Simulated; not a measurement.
# Energy profile

The step: CH₆Si ([CH3][SiH3]) + H₂O + NH₃ → CH₆OSi ([CH3][SiH2][OH]) + NH₃ + H₂; bonds formed: Si1–O7, H2–H8, H6–N9; bonds broken: Si1–H2, H6–O7, H8–N9 (atoms numbered as in the saddle structure below).

Si1  (0.162, 0.033, -1.079)
H2  (0.460, -0.941, 0.207)
H3  (0.015, -1.177, -1.958)
H4  (-0.410, 1.053, -2.100)
C5  (1.910, 0.744, -0.991)
H6  (-1.459, -0.082, 1.123)
O7  (-1.187, 0.593, -0.022)
H8  (-0.361, -1.201, 1.429)
N9  (-1.236, -0.873, 1.927)
H10  (1.927, 1.554, -0.253)
H11  (2.640, -0.005, -0.675)
H12  (2.210, 1.172, -1.951)
H13  (-1.722, 1.236, -0.496)
H14  (-1.924, -1.613, 1.996)
H15  (-1.022, -0.494, 2.842)
(Å)

Electronic energies by CCSD(T) at an estimated basis limit (MP2 extrapolated from triple and quadruple zeta, plus CCSD(T) − MP2 in triple zeta), on PBE0-D4/def2-TZVP structures; CH11NOSi, singlet; no counterpoise correction. Basis: def2-TZVPP and def2-QZVPP; cores frozen in the correlated methods. Extrapolation: Hartree–Fock as exp(−7.88 √X), correlation as X^−2.97.

**Question.** Give the profile in kJ/mol, counted from the separated reactants. (To be estimated.)

**Answer.** By the calculation:
```csv
point,kJ/mol
"separated: CH6Si (linked as [CH3][SiH3]; Si1, H2, H3, H4, C5, H10, H11, H12; singlet) + H2O (H6, O7, H13; singlet) + NH3 (H8, N9, H14, H15; singlet)",0.0
start structure,-39.5
saddle,92.1
end structure,-88.4
"separated: CH6OSi (linked as [CH3][SiH2][OH]; Si1, H3, H4, C5, O7, H10, H11, H12, H13; singlet) + H2 (H2, H8; singlet) + NH3 (H6, N9, H14, H15; singlet)",-71.0
```

T1 diagnostic: at most 0.011.

For scale, one of the runs: CCSD(T)/def2-TZVPP, 289 basis functions, launched by `dft run in.yaml --threads 8 --pin off --events-out ev --progress --plain --max-ram 19148MiB`. The run took 2.4 min on 8 CPU threads of an Arm Neoverse V1 (shared host), with 9.1 GiB of host memory at its peak.
